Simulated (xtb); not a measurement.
xtb input:

```bash
xtb mol.xyz --gfn 2 --ohess tight --chrg -1 --uhf 0
```
mol.xyz:
```
12

C     -1.12803582    -0.63404497    -0.48625793
C      0.08018289     0.30469736    -0.44029782
C      1.27478359    -0.44640022    -0.03838705
C     -0.17657370     1.51026964     0.44034563
O     -1.17023575     1.76476232     1.06715432
H     -1.38586684    -1.00450128     0.55256828
H     -2.07335672    -0.11494696    -0.82209993
H     -1.04674949    -1.49128282    -1.19706457
H      1.46691364    -1.27363154    -0.70847877
H      2.14224533     0.18225202    -0.00019047
H      1.16561306    -0.86968001     0.96534004
H      0.70708809     2.12353954     0.55315470
```

Problem. Which total energy does the run end on?

Solution. -16.35878 Eh (GFN2-xTB).

It need not be the lowest isomer of its formula. Whether it binds its extra electron was not tested at this geometry.
